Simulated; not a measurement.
The radium ion Ra+, 87 electrons, occupied as [Rn] 7s0.5 7p0.5 (fractional occupations, a model configuration).

Method: scalar-relativistic Kohn-Sham, PBEsol, spin-polarised, spherical densities, finite nucleus; open shells are filled with parallel spins first (spin-orbit coupling, left out, can overturn this in heavy ions); Fermi nuclear charge, rms radius 5.7211 fm; computed with a radial shooting solver on a logarithmic mesh with Libxc functionals.

Energy parts (eV):
| part | energy |
|---|---|
| total | -679098.40 |
| kinetic | 784157.93 |
| electron-nucleus | -1706818.17 |
| Hartree | 255254.61 |
| exchange-correlation | -11692.78 |

Orbitals (lengths in bohr, moments of r in powers of bohr; <r^-3> diverges for s and p1/2):
| orbital | occ. | eigenvalue (eV) | <r^-3> |
|---|---|---|---|
| 1s up | 1 | -104092.3 | - |
| 1s down | 1 | -104092.3 | - |
| 2s up | 1 | -19137.87 | - |
| 2s down | 1 | -19137.86 | - |
| 2p up | 3 | -16137.83 | 39390 |
| 2p down | 3 | -16137.82 | 39390 |
| 3s up | 1 | -4752.156 | - |
| 3s down | 1 | -4752.153 | - |
| 3p up | 3 | -3908.888 | 9388 |
| 3p down | 3 | -3908.885 | 9388 |
| 3d up | 5 | -3124.110 | 1084 |
| 3d down | 5 | -3124.107 | 1084 |
| 4s up | 1 | -1170.248 | - |
| 4s down | 1 | -1170.243 | - |
| 4p up | 3 | -894.1619 | 2406 |
| 4p down | 3 | -894.1570 | 2406 |
| 4d up | 5 | -598.5584 | 250.5 |
| 4d down | 5 | -598.5530 | 250.5 |
| 4f up | 7 | -278.9829 | 54.33 |
| 4f down | 7 | -278.9772 | 54.33 |
| 5s up | 1 | -248.5440 | - |
| 5s down | 1 | -248.5335 | - |
| 5p up | 3 | -165.9740 | 527.9 |
| 5p down | 3 | -165.9613 | 527.9 |
| 5d up | 5 | -75.5809 | 42.38 |
| 5d down | 5 | -75.5601 | 42.39 |
| 6s up | 1 | -41.3369 | - |
| 6s down | 1 | -41.2845 | - |
| 6p up | 3 | -22.8954 | 75.83 |
| 6p down | 3 | -22.7866 | 76.50 |
| 7s up | 0.5 | -8.3423 | - |
| 7s down | 0 | -7.6736 | - |
| 7p up | 0.5 | -5.2426 | 9.107 |

The highest occupied level is 7p up at -5.243 eV. The configuration is held as typed, so some empty levels lie below it. The density falls to 0.001 e/bohr^3 at r = 4.77 bohr. The spin density at the nucleus is 52.93 e/bohr^3 (1s 0.12, 2s 0.05, 3s 0.02, 4s -0.01, 5s -0.02, 6s -1.05, 7s 53.80).

The calculation behind this took 0.33 s (wall time) on one thread (processor not recorded).
